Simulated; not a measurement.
Molecule: CH7BN2O, net charge 0, singlet state. SMILES: O(B(N)N)C
Geometry from a B3LYP-D3(BJ)/def2-TZVP optimisation:
```
B
O 1 1.3837
C 2 1.4096 1 121.46
H 3 1.0897 2 107.98 1 -180.00
H 3 1.0959 4 108.29 2 121.12
H 3 1.0959 4 108.29 5 117.76
N 1 1.4196 2 116.15 3 -180.00
H 7 1.0026 1 124.45 2 -180.00
H 7 1.0038 8 114.49 1 -180.00
N 1 1.4235 2 121.89 3 0.00
H 10 1.0029 1 123.58 2 0.00
H 10 1.0036 11 113.45 1 -180.00
```
Charge 0, spin multiplicity 1.

Property: vertical triplet-singlet gap (E(triplet) - E(singlet); each state is the SCF solution reached for its spin), in kJ/mol. Valence correlation only, unless marked. UHF or UKS for open shells. No spin-orbit coupling. No relativistic terms. Basis-set limits of correlation are two-point, X^-3; Hartree-Fock from the larger set. The bracket is a focal-point correction in the basis named.

```json
[
 {"level": "HF/aug-cc-pVTZ", "program": "unnamed code", "vertical triplet-singlet gap (kJ/mol)": "479.4"},
 {"level": "HF/aug-cc-pVQZ", "program": "unnamed code", "vertical triplet-singlet gap (kJ/mol)": "479.4"}
]
```

### Question
Estimate the value at RI-MP2/CBS(aug-cc-pVTZ,aug-cc-pVQZ)+[CCSD(T)-MP2]/aug-cc-pVTZ as computed with an electronic-structure code.

### Answer
568.8 kJ/mol
